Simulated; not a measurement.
All-electron atom: the actinium ion Ac+ in [Rn] 7s2 (the NIST ground configuration). Calculated with a radial shooting solver on a logarithmic mesh with Libxc functionals: Dirac Kohn-Sham, BLYP, spin-unpolarised, spherical densities, finite nucleus; Fermi nuclear charge, rms radius 5.6697 fm.

Normalised radial functions P(r) = r R(r) (large component), r in bohr:

r	5d5/2	6p3/2
0.001715	0.0001	0.0027
0.002013	0.0001	0.0036
0.002362	0.0001	0.0048
0.00275	0.0002	0.0063
0.003227	0.0003	0.0084
0.003787	0.0005	0.0111
0.004444	0.0008	0.0145
0.005215	0.0013	0.0190
0.00612	0.0020	0.0246
0.007124	0.0031	0.0313
0.00836	0.0047	0.0400
0.009811	0.0072	0.0506
0.01151	0.0110	0.0631
0.01351	0.0166	0.0775
0.01586	0.0248	0.0935
0.01861	0.0367	0.1103
0.02166	0.0524	0.1257
0.02542	0.0752	0.1393
0.02983	0.1058	0.1474
0.035	0.1458	0.1464
0.04108	0.1955	0.1325
0.04821	0.2542	0.1022
0.05612	0.3149	0.0569
0.06586	0.3772	-0.0065
0.07728	0.4262	-0.0790
0.09069	0.4460	-0.1479
0.1064	0.4182	-0.1951
0.1249	0.3268	-0.2013
0.1454	0.1751	-0.1565
0.1706	-0.0430	-0.0559
0.2002	-0.2881	0.0797
0.235	-0.5058	0.2103
0.2757	-0.6306	0.2855
0.3236	-0.6066	0.2638
0.3767	-0.4245	0.1433
0.4421	-0.0868	-0.0595
0.5188	0.3335	-0.2736
0.6088	0.7407	-0.4163
0.7144	1.0407	-0.4214
0.8384	1.1720	-0.2678
0.9839	1.1266	0.0094
1.145	0.9581	0.3173
1.344	0.7153	0.6040
1.577	0.4717	0.7852
1.851	0.2732	0.8305
2.172	0.1374	0.7528
2.549	0.0592	0.5965
2.968	0.0226	0.4247
3.482	0.0068	0.2615
4.087	0.0016	0.1399
4.796	0.0003	0.0640
5.628	0.0000	0.0245
6.604	0.0000	0.0076
7.689	0.0000	0.0020
9.023	0.0000	0.0004
10.59	0.0000	0.0001
12.43	0.0000	0.0000

5d5/2: eigenvalue -83.991 eV, 2 radial nodes at r = 0.166, 0.458 bohr, <r> = 0.975 bohr, 90 % of the charge inside 1.43 bohr. 6p3/2: eigenvalue -24.978 eV, 4 radial nodes at r = 0.0649, 0.183, 0.423, 0.979 bohr, <r> = 2.03 bohr, 90 % of the charge inside 2.93 bohr.

The run behind this took 0.21 s of wall time on one thread (processor not recorded).
